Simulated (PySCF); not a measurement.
Calculation: B3LYP-D3(BJ)/def2-TZVP // PBE-D3(BJ)/def2-SVP (PySCF 2.14.0). All species are isolated molecules in the gas phase. One relaxed conformer stands for a flexible species; it need not be the lowest. B3LYP has the VWN-RPA correlation part, as in Gaussian. 

Reference species: [Zn(CH3)(OCH3)] (neutral, multiplicity 1).

| Quantity | Result |
|---|---|
| mean distance from the central atom to its bonded neighbours | 1.859 Å |
| coordination number | 2 |

Changed species: [Zn(CH3)(Cl)] (Y = Cl; the reference has Y = OCH3).

Q: What does the change do to the mean distance from the central atom to its bonded neighbours and coordination number?

A: the mean distance from the central atom to its bonded neighbours rises by 0.168 Å, to 2.027 Å; the coordination number stays essentially unchanged.
